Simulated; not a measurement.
The numbers below are computed, except where a source is named.
Problem. Md31+, 70 electrons, occupied as [Xe] 4f14 5d2 (the NIST ground configuration). Level of theory: Dirac Kohn-Sham, BLYP, spin-unpolarised, spherical densities, finite nucleus; open shells fill j = l - 1/2 first; Fermi nuclear charge, rms radius 5.89 fm (estimated from 0.836 A^(1/3) + 0.57 fm) (a radial shooting solver on a logarithmic mesh with Libxc functionals). Some entries of the table are withheld. Estimate them.

orbital,occ.,eigenvalue (hartree),r(max) (bohr),<r> (bohr)
1s1/2,2,-5391.162,0.006778,0.01181
2s1/2,2,-1071.933,0.04183,0.04865
2p1/2,2,-1039.907,0.02891,0.03876
2p3/2,4,-813.5204,0.03909,0.05030
3s1/2,2,-303.0405,0.1188,0.1272
3p1/2,2,-288.0268,0.1091,(1)
3p3/2,4,-234.4803,0.1291,(2)
3d3/2,4,-210.8926,0.09844,0.1194
3d5/2,6,-200.6724,0.1036,0.1252
4s1/2,2,-104.7166,0.2625,0.2730
4p1/2,2,-97.67215,0.2573,0.2695
4p3/2,4,-82.84809,0.2944,0.3075
4d3/2,4,-71.74135,0.2804,(3)
4d5/2,6,-69.09639,0.2905,(4)
4f5/2,6,-54.52293,0.2406,0.2905
4f7/2,8,-53.76855,0.2449,0.2954
5s1/2,2,-47.01218,0.5207,0.5290
5p1/2,2,-43.92852,0.5275,0.5379
5p3/2,4,-39.33268,0.5902,0.5972
5d3/2,2,(5),0.6072,0.6188
5d5/2,0,(6),0.6239,0.6344

Solution. 
(1) 3p1/2 <r> (bohr): 0.1187
(2) 3p3/2 <r> (bohr): 0.1392
(3) 4d3/2 <r> (bohr): 0.3000
(4) 4d5/2 <r> (bohr): 0.3106
(5) 5d3/2 eigenvalue (hartree): -34.57750
(6) 5d5/2 eigenvalue (hartree): -33.76999

The run behind this took 0.15 s of wall time on one thread (processor not recorded).
